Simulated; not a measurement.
Correlation energies from several functionals, in hartree. Species: Hs+ [Rn] 5f14 6d5 7s2; Sr [Kr] 5s2; Mn+ [Ar] 3d5 4s1. Calculated with a radial shooting solver on a logarithmic mesh with Libxc functionals: non-relativistic Kohn-Sham, LDA (Slater exchange, Perdew-Wang correlation), spin-polarised, spherical densities, point nucleus. Every spin shell is full or empty, so the densities are truly spherical. Functionals are evaluated on that one density, not self-consistently.

PW92: Hs+ -11.620; Sr -3.4412; Mn+ -1.9971
VWN5: Hs+ -11.665; Sr -3.4563; Mn+ -2.0072
PZ: Hs+ -11.631; Sr -3.4396; Mn+ -1.9855
Wigner: Hs+ -5.7303; Sr -1.9977; Mn+ -1.1267
Chachiyo: Hs+ -11.502; Sr -3.3925; Mn+ -1.9584
PBE: Hs+ -7.0224; Sr -1.8474; Mn+ -1.0131
LYP: Hs+ -5.9413; Sr -1.8359; Mn+ -1.0399
P86: Hs+ -7.8567; Sr -2.1112; Mn+ -1.1480
PW91: Hs+ -7.5081; Sr -2.0045; Mn+ -1.1071
AM05: Hs+ -11.022; Sr -3.1804; Mn+ -1.8322
TPSS: Hs+ -7.0165; Sr -1.8517; Mn+ -1.0143
revTPSS: Hs+ -7.0656; Sr -1.8815; Mn+ -1.0324
SCAN: Hs+ -7.0953; Sr -1.8574; Mn+ -1.0191
B95: Hs+ -8.7979; Sr -2.2309; Mn+ -1.1970

Cost: 3 timed runs behind this took 0.23 to 0.52 s of wall time each, on one thread (processor not recorded).
